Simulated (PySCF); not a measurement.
Compound: C₇H₈NS (doublet state).
Bonds: N1–C2, C2–C3, C3–C4 (aromatic), C4–C5 (aromatic), C5–C6 (aromatic), C6–C7 (aromatic), C7–S8, C7–C9 (aromatic), C3–C9 (aromatic). Hydrogens: H10, H11 on N1; H12, H13 on C2; H14 on C4; H15 on C5; H16 on C6; H17 on C9.

Identity: `NCC1=CC=CC([S])=C1` [radical].

Computed, not measured: UKS B3LYP, pcH-1 on C H N S, non-relativistic, mean-field spin-orbit, GIAO (PySCF 2.14.0). One conformer (not necessarily the lowest) at the GFN2-xTB geometry, without solvent, vibrations or thermal averaging. Couplings are sensitive to structure, and on GFN2-xTB geometries they can be far from those on DFT ones, by a factor of two or more for some ions and for spin on atoms past the first row.

Output of the driver script. The program numbers atoms from 0.

```
UKS, coarse grid
  cycle   1  E = -724.44182440  |g| = 3.31e-01
  cycle   2  E = -724.43836867  |g| = 3.66e-01
  cycle   3  E = -724.49684744  |g| = 7.31e-02
  cycle   4  E = -724.49889489  |g| = 3.10e-02
  cycle   5  E = -724.49938679  |g| = 8.70e-03
  cycle   6  E = -724.49944406  |g| = 6.98e-03
  cycle   7  E = -724.49947890  |g| = 1.54e-03
  cycle   8  E = -724.49948387  |g| = 1.45e-03
  cycle   9  E = -724.49948458  |g| = 4.41e-04
UKS, final grid
  cycle   1  E = -724.49946915  |g| = 6.76e-04
  cycle   2  E = -724.49946857  |g| = 1.31e-03
  cycle   3  E = -724.49946954  |g| = 1.22e-04
  cycle   4  E = -724.49946958  |g| = 1.18e-04
  cycle   5  E = -724.49946961  |g| = 4.75e-05
  cycle   6  E = -724.49946961  |g| = 1.42e-05
E = -724.49946961 Eh   <S^2> = 0.7657 (exact 0.7500)
g shifts (ppm)      1          2          3
  rmc          -205       -205       -205
  gc             -5         45         41
  oz_so         107      10761     163015
  total        -103      10601     162851
hyperfine (MHz)  atom isotope    a_iso     a_fc   dipolar eigenvalues
    0   14N      -0.29      -0.29     -0.54      0.21      0.33
    1   13C       1.81       1.81     -0.32     -0.02      0.34
    2   13C     -14.38     -14.38    -10.58      4.85      5.74
    3   13C      17.23      17.23    -15.93    -14.57     30.50
    4   13C     -14.78     -14.78    -10.79      4.84      5.95
    5   13C      13.15      13.15    -13.03    -12.64     25.68
    6   13C     -22.98     -22.98     -6.33      2.41      3.92
    7   33S      15.20      15.20    -70.07    -69.58    139.65
    8   13C      12.00      12.00    -11.98    -11.61     23.60
    9    1H       0.53       0.53     -0.98     -0.35      1.33
   10    1H       0.69       0.69     -0.88     -0.27      1.14
   11    1H      -1.17      -1.17     -0.80     -0.54      1.33
   12    1H      -1.56      -1.56     -0.74     -0.42      1.16
   13    1H     -12.80     -12.80     -7.84     -0.39      8.23
   14    1H       4.27       4.27     -1.78     -0.45      2.23
   15    1H     -11.11     -11.11     -3.43     -2.18      5.61
   16    1H     -10.19     -10.19     -2.96     -2.18      5.14
```

Q: Can this result be taken as it stands? Point to the evidence in the output.

A: No. The largest g shift is +0.163, past the limit of 0.03 at which the run flags a species of elements up to argon. The orbital-Zeeman/spin–orbit term is second order, a sum of spin–orbit matrix elements over excitation energies, so it grows and becomes less reliable as an excited state comes close; a shift this large should be checked with a method that treats spin–orbit coupling variationally or among several states. The contact and dipolar couplings don't rest on that expansion, but they belong to the state that the SCF found, and a close-lying state with the spin in another orbital would have other couplings; no stability test was run. The run left out the spin–orbit part of the hyperfine coupling.

Q: Where is the spin in this solution (atoms counted from 1)?

A: The largest Mulliken spin populations are on S8 (+0.76), C4 (+0.21), C6 (+0.17) and C9 (+0.15). The positive populations add up to 1.30 and the negative ones to -0.30, together 2S = 1. ⟨S²⟩ = 0.7657 against the exact 0.7500, 2.1 % above the value of a pure doublet state. 

Q: Average a_iso over equivalent nuclei, turn it into first-order splittings with g = 2.0023, and give the multiplets for abundant isotopes (0.05 mT or more).

A: 
```json
{"nuclei (from 1)": "H14", "isotope": "1H", "I": "1/2", "position": "5 bonds from S8, on C4 of spin population +0.21", "a_iso (MHz)": "-12.8", "|a| (mT)": "0.46", "splits into": "1:1 doublet"}
{"nuclei (from 1)": "H16", "isotope": "1H", "I": "1/2", "position": "3 bonds from S8, on C6 of spin population +0.17", "a_iso (MHz)": "-11.1", "|a| (mT)": "0.40", "splits into": "1:1 doublet"}
{"nuclei (from 1)": "H17", "isotope": "1H", "I": "1/2", "position": "3 bonds from S8, on C9 of spin population +0.15", "a_iso (MHz)": "-10.2", "|a| (mT)": "0.36", "splits into": "1:1 doublet"}
{"nuclei (from 1)": "H15", "isotope": "1H", "I": "1/2", "position": "4 bonds from S8", "a_iso (MHz)": "4.3", "|a| (mT)": "0.15", "splits into": "1:1 doublet"}
```

Cost: the PySCF run behind this (17 atoms in its input) took 2.1 min on one thread of Arm Neoverse V2, with a peak memory of 1.1 GiB. The host was shared with other jobs.
